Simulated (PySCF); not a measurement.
C2H8Ga2P2

The system: C2H8Ga2P2, a small molecule; neutral, singlet. The structure, one conformer, was relaxed in the gas phase by PBE0-D3(BJ)/def2-SVP. No frequency run checks that it is a minimum.

SMILES: C#[C][GaH-]1[PH2+][GaH2-][PH2+]1

Coordinates in Å:
```
P1      0.790   -0.519    1.505
Ga2     2.012    1.197    0.264
P3     -0.154    1.577   -0.805
Ga4    -1.358   -0.151    0.418
C5     -1.644   -1.619   -0.795
C6     -1.797   -2.549   -1.570
H7      1.277   -1.842    1.375
H8      0.793   -0.376    2.914
H9      2.998    0.523   -0.746
H10     2.336    2.398    1.216
H11    -0.676    2.888   -0.679
H12    -0.191    1.413   -2.211
H13    -2.452    0.415    1.376
H14    -1.939   -3.370   -2.250
```

Shieldings: GIAO PBE0/pcSseg-1. Shifts are against computed references at the same level: C TMS (σ 184.4 ppm), H TMS (σ 31.27 ppm). Core levels by delta-SCF with SCAN, pcX-2 on the ionised atom and pcseg-1 elsewhere, spin-free X2C (2p3/2 is the spin-free 2p value less a third of a first-order spin-orbit splitting); from the vacuum level, for chosen atoms.

(1) Give the shieldings and core levels atom by atom.

(2) By CAM-B3LYP/def2-SVPD (TDDFT singlets, Tamm-Dancoff triplets, ionisation by delta-SCF), where does absorption start, and what does vertical ionisation take?

Results:

(1) 
```json
{"atoms": "P1 P3", "bonded to": "2 Ga + 2 H", "σ (ppm)": "510.4", "δ (ppm)": "-", "core level (eV)": "2p3/2 136.47"}
{"atoms": "Ga2", "bonded to": "2 P + 2 H", "σ (ppm)": "1546.9", "δ (ppm)": "-", "core level (eV)": "-"}
{"atoms": "Ga4", "bonded to": "1 C + 2 P + 1 H", "σ (ppm)": "1535.0", "δ (ppm)": "-", "core level (eV)": "-"}
{"atoms": "C5", "bonded to": "1 C + 1 Ga", "σ (ppm)": "90.2", "δ (ppm)": "94.2", "core level (eV)": "-"}
{"atoms": "C6", "bonded to": "1 C + 1 H", "σ (ppm)": "76.4", "δ (ppm)": "108.0", "core level (eV)": "1s 289.72"}
{"atoms": "H7 H12", "bonded to": "1 P", "σ (ppm)": "27.96", "δ (ppm)": "3.31", "core level (eV)": "-"}
{"atoms": "H8 H11", "bonded to": "1 P", "σ (ppm)": "28.02", "δ (ppm)": "3.25", "core level (eV)": "-"}
{"atoms": "H9", "bonded to": "1 Ga", "σ (ppm)": "26.46", "δ (ppm)": "4.81", "core level (eV)": "-"}
{"atoms": "H10", "bonded to": "1 Ga", "σ (ppm)": "26.54", "δ (ppm)": "4.73", "core level (eV)": "-"}
{"atoms": "H13", "bonded to": "1 Ga", "σ (ppm)": "26.52", "δ (ppm)": "4.75", "core level (eV)": "-"}
{"atoms": "H14", "bonded to": "1 C", "σ (ppm)": "28.89", "δ (ppm)": "2.38", "core level (eV)": "-"}
```

Values are those of this one static structure; atoms that internal rotation interchanges would show their mean in an NMR spectrum.

The core-hole state of C6 is spin-contaminated (⟨S²⟩ 0.84 against 0.75 for a pure doublet), so that value and differences from it are less sure.

Core levels of C5 are left out, their hole states being strongly spin-contaminated.

(2) The lowest singlet lies at 5.50 eV (f 0.001), the strongest of the first 6 at 6.00 eV (f 0.027), the lowest triplet at 4.87 eV; vertical ionisation takes 9.18 eV.

Shieldings and excitations lack spin-orbit coupling, which matters at and next to atoms heavier than Zn.
